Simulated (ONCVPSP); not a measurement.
**radium: variants of one ONCV potential**

Base potential:

```json
{"Element": "radium", "Generator": "ONCVPSP 4.0.1", "Type": "optimised norm-conserving Vanderbilt (ONCV)", "Functional": "PBE", "Relativity": "fully relativistic", "Frozen core": "[Xe] 4f14 5d10", "Valence charge": "10", "Reference configuration": "6s2 6p6 7s1.75 (charge +0.25)", "Partial waves": "6s+7s: rc 2.75 bohr, ncon 4, nbas 7, qcut 5.3 1/bohr, 2 projectors; 6p: rc 2.80 bohr, ncon 4, nbas 7, qcut 5.9 1/bohr, 2 projectors, debl 1.4 Ha; d scattering state at 0.38 Ha: rc 2.45 bohr, ncon 4, nbas 7, qcut 3.4 1/bohr, 2 projectors, debl 0.8 Ha", "Local potential": "polynomial inside 2.45 bohr (lpopt 3, dvloc0 0 Ha)", "Core correction": "Teter function, fcfact 4.25, rcfact 1.65"}
```

Open shells are filled in proportion to 2j + 1.

In the d channel the program set the typed energies aside and used 0.050, 0.850 Ha (j = l + 1/2; the other j can differ).

All-electron outer shells of the reference configuration (PBE, scalar-relativistic, ld1.x):

```tsv
shell	level (eV)	outermost node (bohr)	outermost maximum (bohr)
6s	-36.29	0.86	1.53
6p	-17.89	0.98	1.84
7s	-4.33	2.00	4.00
```

Cutoffs, loose and tight: the cutoffs (Ha) at which the residual kinetic energy of the hardest occupied pseudo-wave falls to 1 and 0.1 mHa per electron. They do not see the model core or the augmentation charge, which bear on the density cutoff. Test errors are all-electron minus pseudo excitation energies from the reference, over the configurations 6s2 6p6 7s2; 6s2 6p6 7s1; 6s2 6p6 7s0; 6s2 6p6 6d0.5 7s1.5. A dash means not determined; rows that change the core or the reference have their own tests.

```csv
change,outcome,"cutoff, loose","cutoff, tight",bound ghosts,GHOST(+) flags above zero,largest test error (meV)
base,"generated, projector energies reset by the program",9.0 Ha,11 Ha,none,none,-44
functional LDA (Perdew-Wang 92),"generated, projector energies reset by the program",8.9 Ha,11 Ha,none,none,-8.7
scalar-relativistic,"generated, projector energies reset by the program",9.0 Ha,11 Ha,none,none,-47
```

(1) What comes out with this change to the base: s: qcut 5.1; p: qcut 5.7; d: qcut 3.3?

Answers

(1) outcome: generated, projector energies reset by the program; cutoff, loose: 8.5 Ha; cutoff, tight: 11 Ha; bound ghosts: none; GHOST(+) flags above zero: p1/2; largest test error (meV): -46.

Cost: 4 timed runs behind this took 4.5 to 6.4 s of wall time each, on one thread (processor not recorded).
